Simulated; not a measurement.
Task: Species: neutral californium. Configuration: [Rn] 5f10 7s2. All-electron calculation, Dirac Kohn-Sham, Slater X-alpha with alpha = 1.008, spin-unpolarised, spherical densities, point nucleus; open shells fill j = l - 1/2 first. Program: a radial shooting solver on a logarithmic mesh with Libxc functionals. Some entries of the table are withheld. Estimate them.

orbital  occ.  eigenvalue (eV)  <r^2> (bohr^2)
1s1/2       2        -135971.8       0.0002165
2s1/2       2        -26112.28        0.003149
2p1/2       2        -25253.83             (1)
2p3/2       4        -19930.24             (2)
3s1/2       2        -6749.251         0.02040
3p1/2       2        -6354.887         0.01818
3p3/2       4        -5103.883         0.02419
3d3/2       4        -4492.378         0.01797
3d5/2       6        -4247.665         0.01954
4s1/2       2        -1793.468         0.09302
4p1/2       2              (3)         0.09190
4p3/2       4              (4)          0.1176
4d3/2       4        -986.4520          0.1146
4d5/2       6        -925.3968          0.1225
4f5/2       6        -546.9206          0.1113
4f7/2       8        -529.9991          0.1150
5s1/2       2        -412.4307          0.3823
5p1/2       2        -337.6907          0.4084
5p3/2       4        -250.9663          0.5237
5d3/2       4        -141.8269          0.6355
5d5/2       6        -128.8411          0.6830
6s1/2       2         -60.5712           1.845
6p1/2       2              (5)           2.301
6p3/2       4              (6)           3.254
5f5/2       6         -10.0129           1.508
5f7/2       4          -8.2065           1.627
7s1/2       2          -5.0458           15.09

Result: 
(1) 2p1/2 <r^2> (bohr^2): 0.002135
(2) 2p3/2 <r^2> (bohr^2): 0.003290
(3) 4p1/2 eigenvalue (eV): -1611.089
(4) 4p3/2 eigenvalue (eV): -1272.637
(5) 6p1/2 eigenvalue (eV): -38.2595
(6) 6p3/2 eigenvalue (eV): -24.5069

Cost: the run behind this took 0.2 s of wall time on one thread (processor not recorded).
